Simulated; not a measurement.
Bi33+, configuration [Kr] 4d9 4f4 5d1 (not the ground configuration). All-electron calculation, non-relativistic Kohn-Sham, r2SCAN, spin-polarised, spherical densities, point nucleus; open shells are filled with parallel spins first (spin-orbit coupling, left out, can overturn this in heavy ions); meta-GGA in the generalised Kohn-Sham scheme; relativity is left out, which matters for an element this heavy. Program: a radial shooting solver on a logarithmic mesh with Libxc functionals.

Unscreened Slater integrals over Kohn-Sham orbitals (cm^-1). They are taken over the spin-up orbitals. Empty in this configuration: 5s.

integral    value
F0(5d,5d)  267640
F2(5d,5d)  140780
F4(5d,5d)   98040
F0(5d,4f)  330670
F2(5d,4f)  106450
F4(5d,4f)   55264
G1(5d,4f)   29411
G3(5d,4f)   32583
G5(5d,4f)   28091
F0(5d,4d)  326830
F2(5d,4d)  111180
F4(5d,4d)   58581
G0(5d,4d)   27090
G2(5d,4d)   34324
G4(5d,4d)   29903
F0(5d,4p)  324980
F2(5d,4p)  111390
G1(5d,4p)   25000
G3(5d,4p)   26782
F0(5d,5s)  272240
G2(5d,5s)  142030
F0(4f,4f)  551370
F2(4f,4f)  293590
F4(4f,4f)  191990
F6(4f,4f)  140610
F0(4f,4d)  525740
F2(4f,4d)  263050
F4(4f,4d)  170960
G1(4f,4d)  271770
G3(4f,4d)  186990
G5(4f,4d)  137250
F0(4f,4p)  519280
F2(4f,4p)  260750
G2(4f,4p)  202360
G4(4f,4p)  149390
F0(4f,5s)  338220
G3(4f,5s)   30749
F0(4d,4d)  511640
F2(4d,4d)  262450
F4(4d,4d)  178520
F0(4d,4p)  505600
F2(4d,4p)  260550
G1(4d,4p)  319730
G3(4d,4p)  205890
F0(4d,5s)  334250
G2(4d,5s)   33657
F0(4p,4p)  501220
F2(4p,4p)  263110
F0(4p,5s)  332900
G1(4p,5s)   32492
F0(5s,5s)  277440

Derived for the open shells (J is the average intra-shell exchange parameter used in DFT+U). 4d: Racah B = F2/49 - 5 F4/441 = 3332 cm^-1, C = 35 F4/441 = 14170 cm^-1, C/B = 4.25, F4/F2 = 0.680, J = (F2 + F4)/14 = 31500 cm^-1. 4f: F4/F2 = 0.654, F6/F2 = 0.479, J = (286 F2 + 195 F4 + 250 F6)/6435 = 24330 cm^-1. 5d: Racah B = F2/49 - 5 F4/441 = 1762 cm^-1, C = 35 F4/441 = 7781 cm^-1, C/B = 4.42, F4/F2 = 0.696, J = (F2 + F4)/14 = 17060 cm^-1.

Cost: the calculation behind this took 0.15 s of wall time on one thread (processor not recorded).
